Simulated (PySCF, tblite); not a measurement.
Isomers of C7H16N2. All values are computed: GFN2-xTB (tblite) harmonic vibrations without scaling, gas phase. Against measured fundamentals such values can be off by several per cent, at times by over 20. One conformer each.

Electronic energies: PBE0/pcSseg-1 single points on the GFN2-xTB geometries (PySCF, gas phase).

| SMILES | electronic energy, lowest = 0 (kJ/mol) |
| --- | --- |
| CC(C)N(N)C1CCC1 | 82.3 |
| CCN(C)N(C)C1CC1 | 136.7 |
| C=CCNN(C)C(C)C | 106.8 |
| CN(C)N1CCCCC1 | 30.4 |
| CCNN1CCCCC1 | 0.0 |

**Question.** How do GFN2-xTB zero-point energies change the relative energies?

**Answer.** 
```
         SMILES  ZPE (kJ/mol)  of it from modes above 1550 cm⁻¹  electronic (kJ/mol)  with ZPE, lowest = 0 (kJ/mol)  lowest mode (cm⁻¹)  rings
    CCNN1CCCCC1         595.3                             284.1                  0.0                            0.0                  54      1
  CN(C)N1CCCCC1         593.2                             282.5                 30.4                           28.3                  94      1
CC(C)N(N)C1CCC1         590.8                             300.3                 82.3                           77.7                  54      1
 C=CCNN(C)C(C)C         581.1                             299.3                106.8                           92.6                  45      0
CCN(C)N(C)C1CC1         583.8                             287.1                136.7                          125.2                  48      1
```

The zero-point energies span 14.2 kJ/mol, from `C=CCNN(C)C(C)C` to `CCNN1CCCCC1`. The order is unchanged.

**Question.** And how do the electronic energies of GFN2-xTB itself compare?

**Answer.** `CCNN1CCCCC1` 11.5; `CN(C)N1CCCCC1` 0.0; `CC(C)N(N)C1CCC1` 95.9; `C=CCNN(C)C(C)C` 146.3; `CCN(C)N(C)C1CC1` 108.8 kJ/mol, lowest = 0. Against the energies above, taken from the same isomer `CCNN1CCCCC1`, the largest difference is 41.9 kJ/mol.

**Question.** What do entropy and thermal enthalpy add at 298.15 K and 1 bar (rigid rotor, harmonic oscillator, one conformer each)?

**Answer.** 
| SMILES | point group | symmetry number | S (J/(mol K)) | H − H(0) (kJ/mol) | ZPE + H − H(0) − TS (kJ/mol) |
| --- | --- | --- | --- | --- | --- |
| CCNN1CCCCC1 | C1 | 1 | 404.1 | 28.17 | 503.0 |
| CN(C)N1CCCCC1 | C1 | 1 | 394.2 | 28.01 | 503.7 |
| CC(C)N(N)C1CCC1 | C1 | 1 | 417.1 | 30.47 | 496.9 |
| C=CCNN(C)C(C)C | C1 | 1 | 449.4 | 33.81 | 480.9 |
| CCN(C)N(C)C1CC1 | C1 | 1 | 427.4 | 31.72 | 488.1 |

Wall time of the runs with 25 atoms in the input, where recorded: PBE0/pcSseg-1 NMR shielding in PySCF (5 runs), 50 s to 2.4 min each. They ran on one thread of AMD EPYC 7R43 or Arm Neoverse V1 (where recorded). Each time covers all that its run computed. Some hosts were shared with other jobs, which can slow a run.
